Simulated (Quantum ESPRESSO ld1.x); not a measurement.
Input (ld1.x (Quantum ESPRESSO 7.5)):

```
 &input
    zed=84.0,
    iswitch=1,
    rel=2,
    dft='BLYP',
    config='[Ar] 3d3',
    rel_dist='average',
    verbosity='high',
    lsmall=.true.,
    prefix='ld1',
    max_out_wfc=37,
    file_charge='ld1.rho',
 /
```

Command: `OMP_NUM_THREADS=1 ld1.x < ld1.in > ld1.out`

It prints, in part:

```
     Program LD1 v.7.5 starts

     --------------------------- All-electron run ----------------------------

     dirac relativistic calculation

     atomic number is 84.00
     dft =BLYP   lsd =0 sic =0 latt =0  beta=0.20 tr2=1.0E-14
     Exchange-correlation= BLYP
                           (   1   3   1   3   0   0   0)
     mesh =2131 r(mesh) = 100.40211 a.u. xmin = -8.00 dx = 0.00800
     1 Ry =  13.60569312 eV, c = 137.03599908

     n l j   nl                  e(Ry)          e(Ha)          e(eV)
     Spin orbit split results
     1 0 0.5 1S 1( 2.00)   -7191.823918912   -3595.911959456 -97849.7492353
     2 0 0.5 2S 1( 2.00)   -1572.669351079    -786.334675539 -21397.2565747
     2 1 0.5 2P 1( 2.00)   -1527.561349686    -763.780674843 -20783.5309504
     2 1 1.5 2P 1( 4.00)   -1344.685623902    -672.342811951 -18295.3799457
     3 0 0.5 3S 1( 2.00)    -600.556185325    -300.278092662  -8170.9831606
     3 1 0.5 3P 1( 2.00)    -582.598728324    -291.299364162  -7926.6595114
     3 1 1.5 3P 1( 4.00)    -536.079734657    -268.039867328  -7293.7363592
     3 2 1.5 3D 1( 1.20)    -510.696259414    -255.348129707  -6948.3765846
     3 2 2.5 3D 1( 1.80)    -500.334972582    -250.167486291  -6807.4040956
     Averaged results
     1 0     1S 1( 2.00)   -7191.823918912   -3595.911959456 -97849.7492353
     2 0     2S 1( 2.00)   -1572.669351079    -786.334675539 -21397.2565747
     2 1     2P 1( 6.00)   -1405.644199163    -702.822099582 -19124.7636139
     3 0     3S 1( 2.00)    -600.556185325    -300.278092662  -8170.9831606
     3 1     3P 1( 6.00)    -551.586065879    -275.793032940  -7504.7107433
     3 2     3D 1( 3.00)    -504.479487315    -252.239743657  -6863.7930912

     final scf error:  9.7E-15 reached in  16 iterations

     Etot =  -36168.962430 Ry,  -18084.481215 Ha, -492103.803394 eV

     Ekin =   43725.243974 Ry,   21862.621987 Ha,  594912.251243 eV
     Encl =  -83746.745205 Ry,  -41873.372603 Ha,-1139432.515314 eV
     Eh   =    4320.548016 Ry,    2160.274008 Ha,   58784.050429 eV
     Exc  =    -468.009215 Ry,    -234.004607 Ha,   -6367.589752 eV
```

Run on one thread of a shared host, so times are rough (Intel(R) Xeon(R) Processor @ 2.60GHz): 0.41 s of CPU time, 0.83 s wall, 16 iterations on 2131 mesh points.
